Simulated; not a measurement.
Reaction (redistribution): `ClC[SiH2][SbH2]` + `SC[SiH2]S` → `SC[SiH2][SbH2]` + `S[SiH2]CCl`

Isolated molecules relaxed with PBE0-D4/def2-TZVP; ΔE leaves out vibrations. CBS: MP2 limit from def2 TZ/QZ plus the TZ coupled-cluster correction, frozen cores. Functionals use def2-TZVPP. B3LYP here is the variant with VWN-RPA as its local correlation; programs differ in this. Elements past krypton have def2 core potentials. For Sb outer-core shells are correlated without core-valence functions, which leaves a few kJ/mol of doubt a bond. Each species was taken in one conformer, which may not be the lowest.

Question: Is it downhill or uphill in electronic energy at CCSD(T)/CBS, and by how much? (An estimate is asked.)

Answer: Computed: Nearly level: ΔE = +0.3 kJ/mol.

Question: What do these levels give: PBE-D4, PBE0-D4, ωB97X-V, B3LYP, MP2/CBS(def2), CCSD/CBS(def2)? (Best estimate.)

Answer: the program gave: PBE-D4 0.3, PBE0-D4 0.5, ωB97X-V 0.6, B3LYP -4.7, MP2/CBS(def2) 1.1, CCSD/CBS(def2) -0.4 kJ/mol.

Largest T1 diagnostic among the species: 0.013.

In def2-TZVPP, CCSD(T) changes the Hartree–Fock value by +5.1 kJ/mol (the triples alone add +0.7 kJ/mol) and MP2 changes it by +5.9 kJ/mol. The D4 term adds +5.2 kJ/mol with B3LYP and +2.8 kJ/mol with PBE0; it sums over pairs of atoms, weighted by their polarisabilities, and B3LYP, whose exchange is more repulsive, gets the larger term.

Wall times of runs on species here (9 to 11 atoms): PBE-D4/def2-TZVPP single point (4 runs), 2.5 to 3.5 s each; wB97X-V/def2-TZVPP single point (4 runs), 8 to 12 s each; PBE0-D4/def2-TZVP relaxation (4 runs), 26 to 39 s each; CCSD(T)/def2-TZVPP single point (4 runs), 67 s to 6.8 min each. They ran on 2 to 4 threads of various Arm Neoverse and Intel Xeon processors. The hosts were shared, and the program was a development build.
